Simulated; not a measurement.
Bh2+, configuration [Hg] 5f14 6p5 6d4 7s1 6f1 (not the ground configuration). All-electron calculation, scalar-relativistic Kohn-Sham, PBE, spin-unpolarised, spherical densities, point nucleus. Program: a radial shooting solver on a logarithmic mesh with Libxc functionals.

Unscreened Slater integrals over Kohn-Sham orbitals (cm^-1). Empty in this configuration: 7p.

| integral | value |
|---|---|
| F0(6f,6f) | 40300 |
| F2(6f,6f) | 20934 |
| F4(6f,6f) | 13595 |
| F6(6f,6f) | 9925.6 |
| F0(6f,7s) | 50152 |
| G3(6f,7s) | 11192 |
| F0(6f,6d) | 51486 |
| F2(6f,6d) | 14313 |
| F4(6f,6d) | 7015.9 |
| G1(6f,6d) | 9877.2 |
| G3(6f,6d) | 6033.2 |
| G5(6f,6d) | 4259.9 |
| F0(6f,5f) | 52941 |
| F2(6f,5f) | 4443.1 |
| F4(6f,5f) | 1282.9 |
| F6(6f,5f) | 699.59 |
| G0(6f,5f) | 704.33 |
| G2(6f,5f) | 788.79 |
| G4(6f,5f) | 620.78 |
| G6(6f,5f) | 490.00 |
| F0(6f,7p) | 47225 |
| F2(6f,7p) | 22780 |
| G2(6f,7p) | 19813 |
| G4(6f,7p) | 13376 |
| F0(7s,7s) | 80794 |
| F0(7s,6d) | 89771 |
| G2(7s,6d) | 32374 |
| F0(7s,5f) | 102230 |
| G3(7s,5f) | 5262.9 |
| F0(7s,7p) | 67718 |
| G1(7s,7p) | 36055 |
| F0(6d,6d) | 106820 |
| F2(6d,6d) | 57410 |
| F4(6d,6d) | 38574 |
| F0(6d,5f) | 132650 |
| F2(6d,5f) | 40466 |
| F4(6d,5f) | 20438 |
| G1(6d,5f) | 15670 |
| G3(6d,5f) | 13491 |
| G5(6d,5f) | 10706 |
| F0(6d,7p) | 71839 |
| F2(6d,7p) | 27762 |
| G1(6d,7p) | 14075 |
| G3(6d,7p) | 11317 |
| F0(5f,5f) | 240900 |
| F2(5f,5f) | 121980 |
| F4(5f,5f) | 80827 |
| F6(5f,5f) | 59846 |
| F0(5f,7p) | 78273 |
| F2(5f,7p) | 12687 |
| G2(5f,7p) | 3144.5 |
| G4(5f,7p) | 2854.7 |
| F0(7p,7p) | 60422 |
| F2(7p,7p) | 33370 |

Derived for the open shells (J is the average intra-shell exchange parameter used in DFT+U). 6d: Racah B = F2/49 - 5 F4/441 = 734.3 cm^-1, C = 35 F4/441 = 3061 cm^-1, C/B = 4.17, F4/F2 = 0.672, J = (F2 + F4)/14 = 6856 cm^-1. 6f: F4/F2 = 0.649, F6/F2 = 0.474, J = (286 F2 + 195 F4 + 250 F6)/6435 = 1728 cm^-1.

Cost: the run behind this took 0.3 s of wall time on one thread (processor not recorded).
